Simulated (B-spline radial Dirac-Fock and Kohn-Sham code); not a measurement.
# U⁺: scattering cross sections and density moments

System: uranium as U⁺ in the configuration [Rn] 5f2 7s2 7p1 (not the ground configuration).

The run's input, task.json:

```json
{"items": [{
  "Z": 92,
  "q": 1,
  "cfg": [[1, 0, 2], [2, 0, 2], [2, 1, 6], [3, 0, 2], [3, 1, 6], [3, 2, 10], [4, 0, 2], [4, 1, 6], [4, 2, 10], [4, 3, 14], [5, 0, 2], [5, 1, 6], [5, 2, 10], [5, 3, 2], [6, 0, 2], [6, 1, 6], [7, 0, 2], [7, 1, 1]],
  "A": 238,
  "rrms": 5.8571,
  "do": ["scatter"],
  "s": [0.0, 0.05, 0.1, 0.15, 0.2, 0.25, 0.3, 0.35, 0.4, 0.45, 0.5, 0.6, 0.7, 0.8, 0.9, 1.0, 1.1, 1.2, 1.4, 1.6, 1.8, 2.0, 2.5, 3.0, 3.5, 4.0, 5.0, 6.0],
  "pz": [0, 0.1, 0.2, 0.3, 0.4, 0.5, 0.6, 0.8, 1.0, 1.2, 1.4, 1.6, 1.8, 2.0, 2.5, 3.0, 4.0, 5.0, 7.0, 10.0, 15.0, 20.0, 30.0, 40.0, 60.0, 100.0],
  "hv_scatter": [2000, 5000, 8047.8, 10000, 17479.3, 30000, 100000, 200000]
}]}
```

Run with: `python xray_run.py task.json out`

Model: Dirac-Fock orbitals of the configuration average with a finite nucleus. Program: a radial atomic solver.

```
Sum of ⟨r⟩                          : 56.86 bohr
Sum of ⟨r²⟩                         : 101.0 bohr²
Sum of ⟨1/r⟩                        : 785.87 per bohr
Langevin diamagnetic susceptibility : -80.0 × 10⁻⁶ cm³/mol
Lamb shielding (α²/3)Σ⟨1/r⟩         : 13950 ppm
```

Coherent scattering is the Thomson cross section weighted by f₀², without anomalous dispersion; incoherent scattering is Klein-Nishina weighted by S. The Lamb formula is the non-relativistic shielding expression. Electron correlation is left out.

```
hν (keV)  coherent (b)  incoherent (b)  incoherent per electron (b)
       2          4780           3.912                       0.0430
       5          3473           9.827                        0.108
  8.0478          2575           14.43                        0.159
      10          2168           16.89                        0.186
 17.4793          1245           23.93                        0.263
      30         625.6           30.38                        0.334
     100         99.47           37.17                        0.408
     200         29.78           33.90                        0.372
```

Incoherent scattering overtakes coherent scattering between 100 and 200 keV.

Values without a named source are computed, but for edge energies of neutral atoms, which are taken from tables.
